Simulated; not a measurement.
Geometry optimisation, RKS BHLYP/6-31G* in the program.

The input (input.yaml):

```yaml
crystal:
  periodic: [false, false, false]
  atoms:
    - { symbol: Al, position_ang: [0.045082, -0.637917, -0.440561] }
    - { symbol: H, position_ang: [-0.05985, 0.047698, 2.231888] }
    - { symbol: F, position_ang: [1.412148, 0.199213, -0.775231] }
    - { symbol: C, position_ang: [-1.689093, -0.055139, -1.044188] }
    - { symbol: H, position_ang: [-2.42666, -0.839652, -0.904177] }
    - { symbol: H, position_ang: [-2.020802, 0.813079, -0.479164] }
    - { symbol: H, position_ang: [-1.688463, 0.23148, -2.093653] }
    - { symbol: F, position_ang: [0.251462, -2.033038, 0.44724] }
    - { symbol: H, position_ang: [-0.019223, -0.624223, 2.019147] }
basis:
  gaussian: { orbitals: "6-31G*" }
hamiltonian:
  xc: { name: BHLYP }
relax:
  f_tol: 0.03
  max_steps: 50
```

Launched with:

```bash
$ dft run input.yaml --threads 1 --pin off --max-ram 2048MiB --backend cpu --events-out ev --progress --plain --runs-dir out
```

**Question.** Where does it end, and by what steps?

**Answer.** It converged. After 11 steps the energy has fallen by 0.069 eV; F8 moved furthest, 0.28 Å.

| step | energy less start (eV) | largest force component (eV/Å) | accepted |
| --- | --- | --- | --- |
| 0 | 0.0000 | 1.315 | yes |
| 1 | -0.0410 | 0.850 | yes |
| 2 | -0.0425 | 0.852 | yes |
| 3 | -0.0624 | 0.305 | yes |
| 4 | -0.0652 | 0.189 | yes |
| 5 | -0.0670 | 0.076 | yes |
| 6 | -0.0673 | 0.046 | yes |
| 7 | -0.0680 | 0.051 | yes |
| 8 | -0.0682 | 0.101 | yes |
| 9 | -0.0684 | 0.034 | yes |
| 10 | -0.0685 | 0.031 | yes |
| 11 | -0.0686 | 0.017 | yes |

```xyz
9
Properties=species:S:1:pos:R:3
Al 0.072 -0.707 -0.475
H -0.184 0.197 2.106
F 1.432 0.165 -0.763
C -1.674 -0.067 -0.993
H -2.434 -0.839 -0.895
H -1.976 0.773 -0.369
H -1.678 0.284 -2.023
F 0.309 -2.177 0.217
H -0.062 -0.528 2.156
```

Time of the run: 36 s on 1 thread of Arm Neoverse V2, on a shared host, peak memory 0.14 GiB.
